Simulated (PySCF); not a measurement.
Labels have come off several samples. The candidates:

A. `CCOC1=C[SiH2]C1([SiH3])[SiH3]`
B. 1,2-dimethyl-1,4-cyclohexadiene
C. `C=CC(=C=CC)CC`

Spectrum 1. ¹H NMR (300 MHz, computed): δ 6.52 (m, 1H), 5.49 (m, 1H), 5.33 (m, 1H), 5.31 (m, 1H), 2.31 (m, 2H), 1.83 (m, 3H), 1.20 (t, 3H). ¹³C{¹H} NMR (computed): δ 222.1 (C), 142.5 (CH), 116.8 (CH2), 112.5 (C), 90.8 (CH), 27.4 (CH2), 18.5 (CH3), 17.3 (CH3).

Spectrum 2. ¹H NMR (300 MHz, computed): δ 4.55 (m, 2H), 4.12 (s, 6H), 4.00 (q, 2H), 3.91 (t, 1H), 1.47 (t, 3H). ¹³C{¹H} NMR (computed): δ 179.3 (C), 84.3 (CH), 66.3 (CH2), 16.8 (CH3), 13.0 (C).

Spectrum 3. ¹H NMR (300 MHz, computed): δ 5.96 (m, 2H), 2.87 (m, 4H), 1.67 (s, 6H). ¹³C{¹H} NMR (computed): δ 132.2 (CH), 130.7 (C), 37.9 (CH2), 21.0 (CH3).

PySCF calculation with GIAO PBE0/pcSseg-1 shieldings and GFN2-xTB geometry; in vacuum, non-relativistic Hamiltonian, fast rotation and ring inversion assumed for equivalent nuclei, one conformer.

Referencing at the same level of theory: TMS for ¹H and ¹³C. Where no couplings were computed, multiplicities follow the n + 1 count of equivalent neighbours, and m marks all less simple cases (inequivalent or close neighbours, rings, F or P nearby). Shifts are as computed. Against solution values, carbons near 30 ppm lie about +3 ppm off and those near 130 ppm about +5 ppm. Of 1211 compounds with measured shifts, 218 miss one by over three times the rms of a fit or turn the order of signals round; such compounds aren't used in these exercises.

Question: Which spectrum belongs to which compound?

Answer: 1–C, 2–A, 3–B.

- Spectrum 1 (C): 8 ¹³C signals; δC 222.1 is a central carbon of an allene; δC 142.5 is an alkene CH.
- Spectrum 2 (A): 5 ¹³C signals; δC 179.3 is an alkene carbon bearing oxygen; δC 84.3 is a β carbon of an enol-ether or enamine type C=C.
- Spectrum 3 (B): 4 ¹³C signals; δC 132.2 is an alkene CH; δC 130.7 is a fully substituted alkene carbon.

Run times: 3 timed runs behind this (PBE0/pcSseg-1 NMR shielding; inputs of 20 to 23 atoms) needed 26 to 74 s of wall time each, on one thread of Arm Neoverse V1 (where recorded). Some hosts were shared, so the times are rough.
